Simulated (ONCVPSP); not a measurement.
Pseudopotential generation for uranium: ONCV, PBE, fully relativistic.

U (Z = 92), optimised norm-conserving Vanderbilt (ONCV), made with ONCVPSP 4.0.1 (PBE, fully relativistic). Core [Xe] 4f14 5d10, reference 5f3 6s2 6p6 6d1 7s2. Waves: 6s+7s: rc 2.40 bohr, ncon 4, nbas 8, qcut 5 1/bohr, 3 projectors, debl 4 Ha; 6p: rc 1.80 bohr, ncon 4, nbas 8, qcut 4.4 1/bohr, 2 projectors, debl 1.9 Ha; 6d: rc 4.00 bohr, ncon 3, nbas 8, qcut 4.4 1/bohr, 2 projectors, debl 2.4 Ha; 5f: rc 2.00 bohr, ncon 4, nbas 9, qcut 8.3 1/bohr, 2 projectors, debl 3.5 Ha. Local part: polynomial inside 1.45 bohr (lpopt 5, dvloc0 0 Ha). Core correction: Teter function, fcfact 5.25, rcfact 1.15.

Open shells are filled in proportion to 2j + 1.

All-electron outer shells of the reference configuration (PBE, scalar-relativistic, ld1.x):

| shell | level (eV) | outermost node (bohr) | outermost maximum (bohr) |
| --- | --- | --- | --- |
| 5d | -98.98 | 0.43 | 0.80 |
| 6s | -47.86 | 0.78 | 1.35 |
| 6p | -23.24 | 0.89 | 1.61 |
| 7s | -4.23 | 1.75 | 3.50 |
| 5f | -3.34 | 0.44 | 1.05 |
| 6d | -2.33 | 1.07 | 2.41 |

(1) Estimate the cutoffs (Ha) at which the residual kinetic energy of the hardest occupied pseudo-wave falls to 1 and 0.1 mHa per electron.

(2) What does a ghost test show?

Results:

(1) 48 Ha and 63 Ha.

(2) No bound ghost flagged; GHOST(+) flagged for s at 48.8 eV, p3/2 at 82.0 eV, d5/2 at 113.4 eV, p1/2 at 136.6 eV.

Its largest configuration-test error is -2.9 meV (5f3 6s2 6p6 6d1 7s0). 2 of 4 tests not solved or not reliable.

The ONCVPSP run behind this needed 14 s (wall time) on one thread (processor not recorded).
